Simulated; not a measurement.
Ge XV, 18 electrons, occupied as [Ne] 3s2 3p5 3d1 (not the ground configuration). Calculated with a radial shooting solver on a logarithmic mesh with Libxc functionals: scalar-relativistic Kohn-Sham, PBE, spin-polarised, spherical densities, finite nucleus; open shells are filled with parallel spins first; Fermi nuclear charge, rms radius 4.0742 fm.

Normalised radial functions P(r) = r R(r), r in bohr:

r           3s up  3d down
0.003444   0.1658   0.0000
0.003852   0.1824   0.0000
0.004309   0.2002   0.0001
0.004819   0.2194   0.0001
0.00539    0.2400   0.0001
0.006029   0.2618   0.0001
0.006744   0.2848   0.0002
0.007543   0.3088   0.0003
0.008437   0.3337   0.0004
0.009437   0.3592   0.0005
0.01056    0.3848   0.0007
0.01181    0.4100   0.0010
0.01321    0.4342   0.0013
0.01477    0.4566   0.0018
0.01652    0.4762   0.0025
0.01848    0.4917   0.0034
0.02067    0.5019   0.0047
0.02312    0.5051   0.0064
0.02586    0.4997   0.0087
0.02892    0.4838   0.0117
0.03235    0.4555   0.0158
0.03618    0.4129   0.0212
0.04047    0.3545   0.0284
0.04527    0.2790   0.0379
0.05063    0.1858   0.0502
0.05618    0.0837   0.0649
0.06284   -0.0415   0.0850
0.07029   -0.1796   0.1107
0.07862   -0.3256   0.1431
0.08794   -0.4727   0.1835
0.09836   -0.6118   0.2333
0.11      -0.7321   0.2936
0.1231    -0.8213   0.3657
0.1376    -0.8666   0.4503
0.154     -0.8560   0.5474
0.1722    -0.7799   0.6563
0.1926    -0.6330   0.7752
0.2154    -0.4161   0.9005
0.241     -0.1375   1.0276
0.2695     0.1863   1.1499
0.3015     0.5311   1.2597
0.3372     0.8670   1.3486
0.3771     1.1617   1.4083
0.4218     1.3846   1.4307
0.4718     1.5119   1.4094
0.5278     1.5322   1.3416
0.5903     1.4488   1.2294
0.6603     1.2801   1.0804
0.7385     1.0556   0.9066
0.826      0.8102   0.7231
0.9239     0.5763   0.5452
1.033      0.3779   0.3861
1.156      0.2267   0.2547
1.293      0.1231   0.1550
1.446      0.0599   0.0862
1.617      0.0258   0.0433
1.809      0.0097   0.0194

3s up: eigenvalue -566.26 eV, 2 radial nodes at r = 0.0606, 0.253 bohr, <r> = 0.554 bohr, 90 % of the charge inside 0.809 bohr. 3d down (empty): eigenvalue -423.60 eV, 0 radial nodes, <r> = 0.514 bohr, 90 % of the charge inside 0.798 bohr.

Run time: the calculation behind this took 0.17 s on one thread (processor not recorded).
